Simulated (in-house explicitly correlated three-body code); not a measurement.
Computed with an exponentially correlated three-body code. Model: two electrons around a point charge, non-relativistic, variational in 260 exponentially correlated functions (energies converged to about 1e-7 hartree, or 1e-8 relative for large Z).

For this charge the correlation energy is taken as exact minus Hartree-Fock, from which it differs by microhartrees, and the kinetic parts follow from it.

The wave function depends on r1, r2 and r12, so the cusp where the electrons meet is built in. Binding is counted against the one-electron ion, and the quantum defect is n less (Z − 1)/√(2 × binding).

Command:
```bash
python run_hyl.py task.json out
```
Settings (lengths in bohr, energies in hartree):
```
Z                      100
interaction_strength   1
functions              260
states_tried           13
```

Run time, properties included: 68 s on 1 thread of Arm Neoverse N1 (shared host).

**Those bound S and P states to n = 4 that converged, binding against the one-electron ion.**

Given: nuclear charge 100.

Computed: one-electron threshold -5000 hartree.

```
term  energy (hartree)  binding (eV)  quantum defect
1 1S       -9937.65758        134360       0.0037698
2 3S       -6231.25459         33504       0.0049845
2 3P       -6227.50039         33402       0.0019361
2 1S       -6226.93196         33387       0.0014733
2 1P                 ?             ?               ?
3 3S                 ?             ?               ?
3 3P       -5545.16806         14835       0.0018387
3 1S       -5545.07916         14832       0.0015942
3 1P       -5544.28055         14811     -0.00060473
4 3S       -5306.99193        8353.7       0.0046327
4 3P       -5306.55845        8341.9       0.0018089
4 1S       -5306.53086        8341.1        0.001629
4 1P       -5306.19694          8332     -0.00055067
```

Problem. What belongs in the row 2 1P?

Solution. energy (hartree): -6224.16987; binding (eV): 33311; quantum defect: -0.00078007.

Problem. What belongs in the row 3 3S?

Solution. energy (hartree): -5546.21595; binding (eV): 14863; quantum defect: 0.004716.

**Converged states only, values per electron or pair.**

| term | mean r (bohr) | mean r squared (bohr²) | mean inverse r (1/bohr) | mean r12 (bohr) | mean inverse r12 (1/bohr) | mean cosine | mean p1 dot p2 (bohr⁻²) | delta r1 (bohr⁻³) | delta r12 (bohr⁻³) |
| --- | --- | --- | --- | --- | --- | --- | --- | --- | --- |
| 1 1S | 0.015056 | 0.00030241 | 99.688 | 0.021978 | 62.185 | -0.0013326 | 13.212 | 316190 | 39022 |
| 2 3S | 0.037666 | 0.002273 | 62.406 | 0.062938 | 18.698 | -0.00047125 | 1.0769 | 178710 | - |
| 2 3P | ? | ? | ? | ? | ? | ? | ? | ? | - |
| 2 1S | ? | ? | ? | ? | ? | ? | ? | ? | ? |
| 2 1P | 0.032772 | 0.0016828 | 62.37 | 0.051648 | 25.674 | 0.0754 | 764.11 | 159190 | 2495.5 |
| 3 3S | 0.075476 | 0.010646 | 55.509 | 0.13706 | 9.3072 | -0.00016483 | 0.32347 | 164940 | - |
| 3 3P | 0.07055 | 0.0093093 | 55.503 | 0.12746 | 10.346 | -0.017597 | -173.05 | 159120 | - |
| 3 1S | 0.075607 | 0.010687 | 55.503 | 0.13712 | 10.427 | -0.00026038 | 0.39726 | 164910 | 2190.9 |
| 3 1P | 0.070655 | 0.0093399 | 55.499 | 0.12713 | 11.214 | 0.01709 | 173.93 | 159160 | 780.62 |
| 4 3S | 0.12844 | 0.033058 | 53.097 | 0.24249 | 5.4867 | -7.314e-05 | 0.13747 | 161590 | - |
| 4 3P | 0.12355 | 0.030703 | 53.095 | 0.23282 | 5.9159 | -0.0068165 | -66.929 | 159140 | - |
| 4 1S | 0.12861 | 0.033154 | 53.095 | 0.24276 | 5.9409 | -0.00011294 | 0.17467 | 161590 | 914.4 |
| 4 1P | 0.12369 | 0.030776 | 53.093 | 0.2329 | 6.2701 | 0.0066142 | 67.424 | 159160 | 334.38 |

Problem. What belongs in the row 2 3P?

Solution. mean r (bohr): 0.032698; mean r squared (bohr²): 0.0016739; mean inverse r (1/bohr): 62.387; mean r12 (bohr): 0.054183; mean inverse r12 (1/bohr): 22.426; mean cosine: -0.077575; mean p1 dot p2 (bohr⁻²): -766.08; delta r1 (bohr⁻³): 159020.

Problem. What belongs in the row 2 1S?

Solution. mean r (bohr): 0.037757; mean r squared (bohr²): 0.0022862; mean inverse r (1/bohr): 62.384; mean r12 (bohr): 0.062228; mean inverse r12 (1/bohr): 22.954; mean cosine: -0.00081389; mean p1 dot p2 (bohr⁻²): 1.2008; delta r1 (bohr⁻³): 178610; delta r12 (bohr⁻³): 7627.7.

**Electric-dipole lines between converged S and P states, rate of the upper state's decay.**

```tsv
s state	p state	p minus s (eV)	oscillator strength from s	rate (1/s)
1 1S	2 1P	101050	0.82168	1.2135e+17
1 1S	3 1P	119550	0.15751	3.2561e+16
1 1S	4 1P	126030	0.057865	1.3293e+16
2 1S	2 1P	?	?	?
2 1S	3 1P	18576	0.43017	2.147e+15
2 1S	4 1P	25054	0.10209	9.2694e+14
3 1S	2 1P	-18479	-0.041934	6.2135e+14
3 1S	3 1P	21.731	0.0088036	6.0133e+07
3 1S	4 1P	6500.3	0.47866	2.9254e+14
4 1S	2 1P	-24970	-0.0093744	2.5363e+14
4 1S	3 1P	-6469.5	-0.098996	1.7979e+14
4 1S	4 1P	9.0866	0.012269	1.4652e+07
2 3S	2 3P	102.16	0.0068615	1.0357e+09
2 3S	3 3P	18669	0.42816	2.1585e+15
2 3S	4 3P	25162	0.1018	9.3223e+14
3 3S	2 3P	-18539	-0.041996	6.2628e+14
3 3S	3 3P	28.514	0.011514	1.3541e+08
3 3S	4 3P	6521.4	0.4765	2.9311e+14
4 3S	2 3P	?	?	?
4 3S	3 3P	-6481.1	-0.099423	1.8122e+14
4 3S	4 3P	11.796	0.015889	3.1978e+07
```

Problem. What belongs in the row 2 1S 2 1P?

Solution. p minus s (eV): 75.16; oscillator strength from s: 0.0050743; rate (1/s): 4.1461e+08.

Problem. What belongs in the row 4 3S 2 3P?

Solution. p minus s (eV): -25048; oscillator strength from s: -0.0093662; rate (1/s): 2.5499e+14.

**Functionals on the exact density and self-consistent, errors are functional minus exact, hybrids only self-consistent, a dash where a self-consistent run leaves the top level unbound.**

| result | exchange error (millihartree) | correlation error (millihartree) | functional driven error (millihartree) | density driven error (millihartree) | self consistent total error (millihartree) | top level plus exact binding (eV) |
| --- | --- | --- | --- | --- | --- | --- |
| PW91 | 1113.7 | -36.215 | 1077.5 | -1.5886 | 1075.9 | 630.73 |
| SCAN | -3.6094 | 0.48482 | -3.1246 | -0.31524 | -3.4398 | 559.64 |
| PBE | 1299.1 | -1.5852 | 1297.6 | -1.5543 | 1296 | 635.82 |
| LDA VWN5 | 8857.5 | -293.09 | 8564.4 | -2.9401 | 8561.5 | 719.58 |
| AM05 | 6859.6 | -248.79 | 6610.8 | -1.9987 | 6608.8 | 705.11 |
| TPSS | -3.4594 | -2.6388 | -6.0982 | -0.40766 | -6.5058 | 583.89 |
| r2SCAN | -3.6094 | 0.48482 | -3.1246 | -0.31524 | -3.4398 | 559.64 |
| M06-L | -706.92 | -43.644 | -750.56 | -2.374 | -752.94 | 556.58 |
| HSE06 | - | - | - | - | ? | ? |
| wB97X | - | - | - | - | -2668.1 | 512.18 |
| OLYP | ? | ? | ? | ? | ? | ? |
| BP86 | 539.48 | -276.53 | 262.95 | -1.1799 | 261.77 | 624.96 |
| r2SCAN0 | - | - | - | - | -2.3988 | 419.51 |
| BLYP | 539.48 | -4.2653 | 535.21 | -1.2131 | 534 | 628.03 |

Problem. What belongs in the row HSE06?

Solution. self consistent total error (millihartree): 904.51; top level plus exact binding (eV): 476.59.

Problem. What belongs in the row OLYP?

Solution. exchange error (millihartree): 375.17; correlation error (millihartree): -4.2653; functional driven error (millihartree): 370.9; density driven error (millihartree): -1.0281; self consistent total error (millihartree): 369.87; top level plus exact binding (eV): 626.75.

The density-driven part is never positive, since each functional's own density lowers its energy. Here it is small beside the functional-driven part (median ratio 0.0028), the normal case.
